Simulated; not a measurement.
(1) Predict a relaxed structure of trans-Ni(OH)2(en)2 (C4H18N4NiO2), charge 0, triplet, at PBE-D4/def2-SVP.

## Answers

(1) 
```xyz
29

C     2.586   -0.784   -1.185
C     2.910   -0.525    0.288
C    -2.644    0.943    0.974
C    -2.915    0.268   -0.373
N     1.171   -1.102   -1.339
N     1.942    0.415    0.849
N    -1.432    0.388    1.570
N    -1.704    0.265   -1.185
Ni    0.009    0.014    0.041
O    -0.347   -1.892    0.716
O     0.353    1.901   -0.690
H     0.292   -2.080    1.431
H     0.002    2.541   -0.040
H     0.824   -1.914   -0.771
H     0.897   -1.202   -2.322
H     3.276   -1.575   -1.568
H     2.795    0.140   -1.767
H     2.844   -1.481    0.853
H     3.971   -0.181    0.360
H     1.806    1.290    0.275
H     2.146    0.649    1.826
H    -1.409   -0.667    1.603
H    -1.233    0.784    2.495
H    -3.554    0.835    1.612
H    -2.492    2.035    0.814
H    -3.209   -0.789   -0.191
H    -3.788    0.771   -0.854
H    -1.274    1.207   -1.363
H    -1.823   -0.252   -2.063
```
Point group C2 (tolerance 0.1 Å). The metal has 6 neighbours: N 2.12 Å, N 2.13 Å, N 2.13 Å, N 2.12 Å, O 2.05 Å, O 2.05 Å. This is one stationary point.

Run time: the PBE-D4/def2-SVP relaxation behind this (29 atoms in its input) took 43 s of wall time on one NVIDIA H100 GPU, with 2 threads of AMD EPYC 7R13. Command: `dft run in.yaml --threads 2 --pin off --events-out ev --progress --plain --max-ram 22528MiB --backend cuda --devices 0, --max-vram 18GiB`. The host and GPU were shared with other jobs. The program was a development build.
